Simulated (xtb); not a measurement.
Input for xtb:
```
$ xtb mol.xyz --gfn 2 --gbsa thf --json

# file mol.xyz
2

N     -0.00000000    -0.00000000    -0.12795744
H      0.00000000     0.00000000     0.89570205
```

**Question.** What does this run give for the dipole moment, HOMO-LUMO gap, partial charges in atom order, total energy?

**Answer.** 
```yaml
dipole_moment: 1.89 D
HOMO-LUMO gap: 0.00 eV
partial_charges_in_atom_order: N1 -0.24, H2 0.24
total_energy: -3.2085 Eh
```
The input sets no unpaired electrons, though NH has a triplet ground state. The zero gap arises because two electrons are spread evenly over a degenerate pair of π orbitals, which xtb labels HOMO and LUMO. It isn't an excitation energy of NH.
